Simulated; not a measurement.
Computed with an electronic-structure code on PBE0-D4/def2-TZVP structures; ΔE is electronic, products minus reactants. CCSD(T)/CBS adds triple-zeta CCSD(T) − MP2 to the extrapolated MP2 energy (def2 sets, frozen cores). This one scheme is used for every species. DFT in def2-TZVPP. One conformer a species, not always the lowest.

Reaction (ligand exchange at the Si–Cl bond): `N[SiH](N)Cl` + CH₃OH → `CO[SiH](N)N` + HCl

```tsv
level	ΔE (kJ/mol)	difference from CCSD(T)/CBS
PBE-D4	7.8	7.5
r2SCAN-D4	3.0	2.7
PBE0-D4	7.2	6.9
ωB97X-V	1.2	0.9
ωB97M-V	1.2	0.9
PBE	10.4	10.1
r2SCAN	4.1	3.8
HF/def2-TZVPP	0.0	-0.3
SCS-MP2/def2-TZVPP	-2.7	-3.0
CCSD/def2-TZVPP	-4.6	-4.9
HF/def2-QZVPP	-0.7	-1.0
MP2/def2-QZVPP	1.6	1.3
SCS-MP2/def2-QZVPP	-0.1	-0.4
HF/CBS(def2)	-0.8	-1.1
MP2/CBS(def2)	3.9	3.6
CCSD/CBS(def2)	0.2	-0.1
CCSD(T)/CBS	0.3	0
```

Largest T1 diagnostic among the species: 0.010.

The D4 term adds −3.7 kJ/mol with B3LYP and −2.4 kJ/mol with PBE0; it sums over pairs of atoms, weighted by their polarisabilities, and B3LYP, whose exchange is more repulsive, gets the larger term.

B3LYP here is the variant with VWN-RPA as its local correlation; programs differ in this.

CCSD(T)/CBS has its own doubt, a few kJ/mol and more with outer-core shells, so smaller differences from it don't rank the levels.

Wall times of runs on species here (2 to 13 atoms): PBE-D4/def2-TZVPP single point (4 runs), 0.25 to 14 s each on 2 threads, plus one NVIDIA H100 GPU for one of the runs; CCSD(T)/def2-QZVPP single point (2 runs), 0.95 to 87 s each on 2 threads. The processor was AMD EPYC 7R13 (where recorded). Some hosts and some GPUs were shared, and the program was a development build.
